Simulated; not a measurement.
Reaction (ligand exchange at a Ge–O bond): `[CH3][GeH2][O]C=S` + `C[SiH2]O` → `C[SiH2][O][GeH2][CH3]` + `OC=S`

Computed with an electronic-structure code on PBE0-D4/def2-TZVP structures; ΔE is electronic, products minus reactants. CCSD(T)/CBS is the MP2 limit (def2-TZVPP, def2-QZVPP) plus CCSD(T) − MP2 in def2-TZVPP, frozen cores. This one scheme is used for every species. DFT in def2-TZVPP. B3LYP here is the variant with VWN-RPA as its local correlation; programs differ in this. For Ge outer-core shells are correlated without core-valence functions, which leaves a few kJ/mol of doubt a bond. Scalar relativity is left out up to krypton. Each species was taken in one conformer, which may not be the lowest.

**Question.** Is it downhill or uphill in electronic energy at CCSD(T)/CBS, and by how much? (Best estimate.)

**Answer.** The calculation gave: Downhill: ΔE = -6.5 kJ/mol.

**Question.** What do these levels give: B3LYP-D4, ωB97X-V, PBE, B3LYP, HF/def2-TZVPP, SCS-MP2/def2-TZVPP, CCSD(T)/def2-TZVPP, HF/def2-QZVPP, MP2/def2-QZVPP, SCS-MP2/def2-QZVPP, MP2/CBS(def2), CCSD/CBS(def2)? (Best estimate.)

**Answer.** The calculation gave: B3LYP-D4 -6.2, ωB97X-V -7.0, PBE -1.1, B3LYP -1.9, HF/def2-TZVPP -7.7, SCS-MP2/def2-TZVPP -6.9, CCSD(T)/def2-TZVPP -7.3, HF/def2-QZVPP -7.9, MP2/def2-QZVPP -5.3, SCS-MP2/def2-QZVPP -6.5, MP2/CBS(def2) -4.8, CCSD/CBS(def2) -7.2 kJ/mol.

Largest T1 diagnostic among the species: 0.018.

The D4 term adds −4.3 kJ/mol with B3LYP and −2.6 kJ/mol with PBE0; it sums over pairs of atoms, weighted by their polarisabilities, and B3LYP, whose exchange is more repulsive, gets the larger term.

Wall-clock times of runs on species here (5 to 15 atoms): PBE0-D4/def2-TZVPP single point (4 runs), 1.3 to 6 s each on 2 to 4 threads, plus one NVIDIA H100 GPU for one of the runs; PBE0-D4/def2-TZVP vibrational analysis (2 runs), 22 s to 2.1 min each on 2 threads. They ran on various AMD EPYC, Arm Neoverse and Intel Xeon processors (where recorded). Some hosts and some GPUs were shared, and the program was a development build.
